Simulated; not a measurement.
Polarisabilities and homonuclear dispersion coefficients (atomic units). Calculated with a radial shooting solver on a logarithmic mesh with Libxc functionals: scalar-relativistic Kohn-Sham, LDA (Slater exchange, VWN5 correlation), spin-polarised, spherical densities, finite nucleus; open shells are filled with parallel spins first (spin-orbit coupling, left out, can overturn this in heavy ions); Fermi nuclear charge, rms radius of each element as measured or else 0.836 A^(1/3) + 0.57 fm. Response by self-consistent Sternheimer equations with the Hartree and adiabatic LDA kernel, the relativistic mass of each level held fixed and spin-orbit coupling left out. For heavy and open-shell atoms this level of theory can miss by tens of per cent. "Uncoupled" leaves out the induced potential. Quadrupole and octupole values are given only where no p, d or f shell is open.

species,configuration,alpha1 (bohr^3),"alpha1, uncoupled",alpha2 (bohr^5),alpha3 (bohr^7),C6,C8,recommended alpha1
C2+,[He] 2s2,4.249,8.005,5.468,18.21,6.503,61.48,-
Eu3+,[Xe] 4f6,6.058,11.31,-,-,34.38,-,-
Bh+,[Rn] 5f14 6d4 7s2,31.19,60.60,-,-,337.0,-,-
Zn2+,[Ar] 3d10,2.998,3.830,10.30,37.33,8.113,99.80,-
B3+,[He],0.02092,0.02183,0.003892,0.001825,0.002835,0.002955,-
Am,[Rn] 5f7 7s2,136.9,265.5,-,-,-,-,131 +/- 25
Tc2+,[Kr] 4d5,9.318,13.31,-,-,50.36,-,-

Recommended values: Schwerdtfeger and Nagle, table of static dipole polarisabilities (2023 update), measured or computed.

Run times: 7 timed runs behind this took 0.14 to 3.7 s of wall time each (median 1.4 s), on one thread (processor not recorded).
